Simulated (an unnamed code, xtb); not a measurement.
# Relative energy of two isomers of C4H10OSi

We compare a, `C[SiH](C)CC=O`, a singlet, with b, `C[SiH2][C@@H](C)C=O`, a singlet. Both are isolated molecules in the gas phase, relaxed with r2SCAN-D4/def2-SVP, each in the lowest conformer that the search found.

a (Å):

```xyz
16

C    -0.1766   -1.5293   -1.9516
C    -0.5036   -1.1801    1.1143
C     1.2725    0.7700   -0.4415
C     2.4711   -0.1096   -0.3331
O     2.8765   -0.5987    0.6983
Si   -0.3122   -0.3061   -0.5314
H    -1.1050   -2.1150   -2.0511
H     0.0010   -1.0219   -2.9137
H     0.6482   -2.2418   -1.7855
H    -1.4550    0.6300   -0.7789
H    -1.3319   -1.9064    1.0954
H    -0.7016   -0.4610    1.9251
H     0.4260   -1.7157    1.3666
H     1.1719    1.3841    0.4698
H     1.3212    1.4159   -1.3336
H     2.9732   -0.3490   -1.3134
```

b (Å):

```xyz
16

C    -1.1862   -1.6813    3.1511
C    -0.0517   -0.4439    0.5279
C     0.9875   -0.5696   -0.5890
C    -1.4507   -0.2603    0.0235
O    -2.3621    0.2258    0.6550
Si   -0.0764   -1.9841    1.6759
H    -2.1820   -1.3523    2.8149
H    -1.3018   -2.5913    3.7608
H    -0.7717   -0.8888    3.7943
H    -0.5475   -3.1537    0.8678
H     1.3398   -2.2450    2.0840
H     0.1672    0.3981    1.2117
H     1.9958   -0.7412   -0.1833
H     0.7547   -1.4156   -1.2573
H     1.0285    0.3408   -1.2094
H    -1.6219   -0.6619   -1.0176
```

Quicker runs give these differences E(b) − E(a): GFN2-xTB −21.3 kJ/mol; HF/STO-3G +50.6 kJ/mol (at GFN2-xTB geometries); r2SCAN-D4/def2-SVP//GFN2-xTB +43.7 kJ/mol.

Q: Which of the two would you expect CCSD(T)/def2-SVP + ΔMP2/def2-TZVPP electronic energies to favour?

A: Structure a; the calculation gives E(b) − E(a) = +46.7 kJ/mol.

Level by level:

| level | geometry | E(b) − E(a) (kJ/mol) | departure from the last row (kJ/mol) | job, with rough time for the two |
| --- | --- | --- | --- | --- |
| GFN2-xTB | GFN2-xTB | −21.3 | −67.9 | optimisation |
| HF/STO-3G | GFN2-xTB | +50.6 | +3.9 | single point, 0.66 s |
| r2SCAN-D4/def2-SVP//GFN2-xTB | GFN2-xTB | +43.7 | −3.0 | single point, 4.6 s |
| r2SCAN-D4/def2-SVP | r2SCAN-D4/def2-SVP | +43.4 | −3.3 | optimisation, 66 s |
| HF/def2-SVP | r2SCAN-D4/def2-SVP | +40.6 | −6.1 | part of the CCSD(T) run |
| MP2/def2-SVP | r2SCAN-D4/def2-SVP | +37.0 | −9.7 | part of the CCSD(T) run |
| CCSD(T)/def2-SVP | r2SCAN-D4/def2-SVP | +34.1 | −12.5 | single point |
| CCSD(T)/def2-SVP + ΔMP2/def2-TZVPP | r2SCAN-D4/def2-SVP | +46.7 |  | single point, 78 s |

As drawn, b has 1 C–C, 1 Si–H in place of 1 C–Si, 1 C–H.

GFN2-xTB puts the two in the other order. The largest departure from CCSD(T)/def2-SVP + ΔMP2/def2-TZVPP is that of GFN2-xTB, 67.9 kJ/mol. The last row adds to CCSD(T) the change of the MP2 difference between the two basis sets, here +12.5 kJ/mol.

With thermal terms from frequencies at re-optimised GFN2-xTB minima (ideal gas, soft modes damped towards free rotors, one conformer each, 298.15 K, 1 atm): on the last row, ΔE + ΔZPE = +43.6, ΔH = +42.6, ΔG = +45.6 kJ/mol.

The correlated steps freeze 10 core orbitals. Mirror images aren't counted in ΔG. Programs: unnamed code, xtb 6.7.1; the last row on 2 threads of Intel(R) Xeon(R) Platinum 8375C CPU @ 2.90GHz (Ice Lake) on a shared host.
